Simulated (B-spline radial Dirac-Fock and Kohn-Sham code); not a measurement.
## Ra⁺: non-radiative channels of the L3 vacancy

System: the Ra⁺ ion, 1s2 2s2 2p6 3s2 3p6 3d10 4s2 4p6 4d10 4f14 5s2 5p6 5d10 6s2 6p6 7s1.

Input file task.json (cfg lists n, l and occupation; rrms is the nuclear radius in fm):

```json
{"items": [{
  "Z": 88,
  "q": 1,
  "cfg": [[1, 0, 2], [2, 0, 2], [2, 1, 6], [3, 0, 2], [3, 1, 6], [3, 2, 10], [4, 0, 2], [4, 1, 6], [4, 2, 10], [4, 3, 14], [5, 0, 2], [5, 1, 6], [5, 2, 10], [6, 0, 2], [6, 1, 6], [7, 0, 1]],
  "A": 226,
  "rrms": 5.7211,
  "do": ["binding", "quiet", "decay"],
  "holes": ["K", "L1", "L2", "L3", "M1", "M2", "M3", "M4", "M5", "N1", "N2", "N3", "N4", "N5", "N6", "N7"]
}]}
```

Launch: `python xray_run.py task.json out`

Model: one-electron (LDA, Dirac) transition rates at Dirac-Fock energies. Program: a radial finite-basis atomic code. Kinetic energies are configuration averages from the vacuum level; the two-hole energies are estimated from single-hole states.

```
transition  kinetic energy (eV)  width (meV)  share (%)
   L3-M1M3               6739.7          131        3.0
   L3-M2M3               7067.0          226        5.2
   L3-M3M3               7768.3          261        6.0
   L3-M3M4               8303.4          295        6.8
   L3-M3M5               8452.4          386        8.8
   L3-M4M5               8977.2          814       18.7
   L3-M5M5               9123.4          513       11.8
   L3-M4N5              11528.6          126        2.9
   L3-M5N4              11637.1          153        3.5
   L3-M5N5              11672.6          182        4.2
```

The listed channels hold 71 % of the non-radiative rate. Summed by principal shells, of 4.36 eV in all: LMM 64.8 %, LMN 26.8 %, LMO 4.5 %, LNN 2.6 %, LNO 0.9 %, LMP 0.3 %.

Values without a named source are computed, but for edge energies of neutral atoms, which are taken from tables.
